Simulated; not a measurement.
The radium ion Ra2+ inside a hard spherical wall (all orbitals vanish at R), configuration held at [Rn] and not refilled when levels cross. Method: scalar-relativistic Kohn-Sham, LDA (Slater exchange, Perdew-Wang correlation), spin-polarised, spherical densities, point nucleus; computed with a radial shooting solver on a logarithmic mesh with Libxc functionals. Eigenvalues in eV for spin up, with the zero of energy where the potential of the charges vanishes at infinity; a dash marks a level that is unbound or too diffuse for the functional's potential to be trusted. A positive occupied level is held by the wall or, in an anion where self-interaction has pushed it up, behind a barrier. The pressure on the wall is -dE/dV.

| R (bohr) | E (hartree) | kinetic (hartree) | e(5p) | e(5d) | e(6s) | e(6p) | e(7s, empty) | e(6d, empty) | pressure (GPa) |
|---|---|---|---|---|---|---|---|---|---|
| free | -24960.9421 | 28873.055 | -172.13 | -81.758 | -47.565 | -28.865 | -12.663 | -11.802 | 0 |
| 20 | -24960.9421 | 28873.055 | -172.13 | -81.758 | -47.565 | -28.865 | -12.663 | -11.802 | < 0.0001 |
| 12 | -24960.9421 | 28873.055 | -172.13 | -81.758 | -47.565 | -28.865 | -12.662 | -11.801 | < 0.0001 |
| 6 | -24960.9403 | 28873.080 | -172.07 | -81.695 | -47.513 | -28.813 | -11.444 | -11.332 | 0.283 |
| 4 | -24960.7576 | 28874.531 | -169.50 | -79.225 | -45.497 | -26.455 | 1.659 | -5.379 | 59.6 |
| 3.5 | -24960.3867 | 28876.864 | -166.38 | -76.261 | -42.951 | -23.160 | 14.754 | 0.901 | 233 |
| 3 | -24959.2665 | 28882.876 | -160.13 | -70.411 | -37.238 | -15.405 | 41.420 | 14.122 | 970 |
| 2.5 | -24955.7013 | 28899.506 | -147.59 | -58.730 | -22.938 | 4.125 | 99.192 | 44.074 | 4610 |
| 2 | -24942.8789 | 28952.463 | -120.31 | -32.032 | 20.054 | 60.503 | 238.67 | 120.31 | 27700 |
| 1.5 | -24886.3572 | 29152.233 | -49.651 | 47.147 | 182.08 | 255.52 | 639.41 | 349.38 | 239000 |

Timing: 10 timed runs behind this needed 0.29 to 0.35 s of wall time each (median 0.31 s), on one thread (processor not recorded).
